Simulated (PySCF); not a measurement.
C4H11O, charge +1, singlet, geometry from GFN2-xTB; PySCF with BHANDHLYP/6-31G.

A correct input:

Input for PySCF:
```python
from pyscf import gto, scf, dft

mol = gto.M(
    atom='''
C    -2.25122591    0.06064377    0.65415840
C    -0.92094323   -0.60111306    0.37739847
O    -0.19153571    0.22143476   -0.60040475
C     1.21815747   -0.12630993   -0.83176286
C     2.13034916    0.35851705    0.27132340
H    -2.83503495   -0.57472438    1.31406160
H    -2.81596282    0.19697782   -0.26452301
H    -2.12406238    1.02290730    1.14611971
H    -0.32921228   -0.70936439    1.28912183
H    -1.05116939   -1.57576901   -0.09649083
H    -0.23597165    1.15534499   -0.29892657
H     1.25252396   -1.21057016   -0.94616196
H     1.46922585    0.34022352   -1.78746515
H     1.91906507   -0.12224610    1.22318911
H     3.15598729    0.11667346    0.00645505
H     2.06887200    1.43864206    0.39115389
''',
    basis='6-31g',
    charge=1,
    verbose=4,
)

mf = dft.RKS(mol)
mf.xc = 'bhandhlyp'
mf.kernel()
```

It converges to -233.76238 Eh.

Edit:
```diff
 mf = dft.RKS(mol)
-mf.xc = 'bhandhlyp'
+mf.xc = '0.5*HF + 0.5*B88 + LYP'
 mf.kernel()
```

**Question.** What does the program do after this edit?

**Answer.** The text has no comma between exchange and correlation. The program stops before any SCF cycle: `KeyError: "LibXCFunctional: name 'LYP' not found."`.

Edit:
```diff
 mf = dft.RKS(mol)
-mf.xc = 'bhandhlyp'
+mf.xc = '0.5*HF + B88, LYP'
 mf.kernel()
```

**Question.** What does the program do after this edit?

**Answer.** The exchange weights add up to more than one. The run ends without an error, but with the wrong result: -250.28497 Eh against -233.76238 Eh for the correct input (-16.52 Eh). Signs: functional in use 0.5*HF + B88, LYP in place of bhandhlyp.
